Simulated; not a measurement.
Cost and result for the atomization energy of C3H7ClSi (`C[C@H]1[SiH2][C@@H]1Cl`) (12 atoms, 12 bonds).

```xyz
12

C    -1.1450   -0.6405    0.9050
C    -0.2919   -0.3327   -0.2985
Si    0.3481    1.3427   -0.7974
C     1.2128   -0.1400   -0.0918
Cl    2.3141   -1.1621   -1.0114
H    -2.2063   -0.5301    0.6720
H    -0.9224    0.0323    1.7372
H    -0.9783   -1.6650    1.2528
H    -0.5028   -0.9574   -1.1652
H     0.5068    1.6386   -2.2344
H     0.1455    2.5146    0.0824
H     1.5195   -0.1003    0.9493
```

The species carries charge 0 and has multiplicity 1. All single points use the PBE0-D4/def2-TZVP geometry. Program: an electronic-structure code. All runs use 4 threads of a server CPU on a shared host. Times are those of one run each, without the atoms' runs, and a repeat can differ threefold. Electronic energies, without spin–orbit coupling; frozen cores. CCSD(T)/CBS adds CCSD(T) − MP2 in def2-TZVPP to the MP2 limit, and its time is that of the two runs behind it. T1 = 0.011. HSE06 is the plane-wave form, built on full-range PBE exchange.

CCSD(T)/CBS is a level of theory with its own doubt, some kJ/mol a heavy atom from the limit and from the frozen cores, so smaller differences don't rank the functionals.

| level | functions | wall time | atomization (kJ/mol) | difference from CCSD(T)/CBS | per bond |
| --- | --- | --- | --- | --- | --- |
| PBE-D4/def2-TZVPP (with forces) | 275 | 3.3 s | 4427.3 | 89.2 | 7.4 |
| PBE0-D4/def2-TZVPP | 275 | 4.1 s | 4373.9 | 35.8 | 3.0 |
| BHLYP-D4/def2-TZVPP | 275 | 4.5 s | 4230.9 | -107.2 | -8.9 |
| HSE06-D4/def2-TZVPP | 275 | 4.6 s | 4376.7 | 38.6 | 3.2 |
| CAM-B3LYP-D4/def2-TZVPP | 275 | 4.9 s | 4345.5 | 7.4 | 0.6 |
| CCSD(T)/def2-SVP | 113 | 6.5 s | 4119.9 | -218.2 | -18.2 |
| r2SCAN-D4/def2-TZVPP (with forces) | 275 | 7 s | 4360.8 | 22.7 | 1.9 |
| r2SCANh-D4/def2-TZVPP | 275 | 7.5 s | 4341.7 | 3.6 | 0.3 |
| B2PLYP/def2-TZVPP | 275 | 8 s | 4284.8 | -53.3 | -4.4 |
| PBE-QIDH/def2-TZVPP | 275 | 8 s | 4340.0 | 1.9 | 0.2 |
| MP2/def2-QZVPP | 521 | 74 s | 4353.5 | 15.4 | 1.3 |
| CCSD(T)/def2-TZVPP | 275 | 6.6 min | 4230.3 | -107.8 | -9.0 |
| CCSD(T)/CBS(def2) | – | 7.8 min | 4338.1 | 0.0 | 0.0 |

From BLYP to BHLYP (50 % exact exchange), in def2-TZVPP and without D4, the atomization energy moves by −48.6 kJ/mol: exact exchange takes away binding that semilocal exchange gives to molecules. At CCSD(T), def2-SVP lies −218.3 kJ/mol from the extrapolated value and def2-TZVPP −107.8 kJ/mol: correlation converges slowly with the basis, and small sets miss more of it in the bonded molecule than in its fragments. In def2-TZVPP, CCSD(T) changes the Hartree–Fock value by +1027.1 kJ/mol (the triples alone add +64.1 kJ/mol) and MP2 changes it by +1086.6 kJ/mol; breaking electron pairs costs correlation energy, which Hartree–Fock lacks.
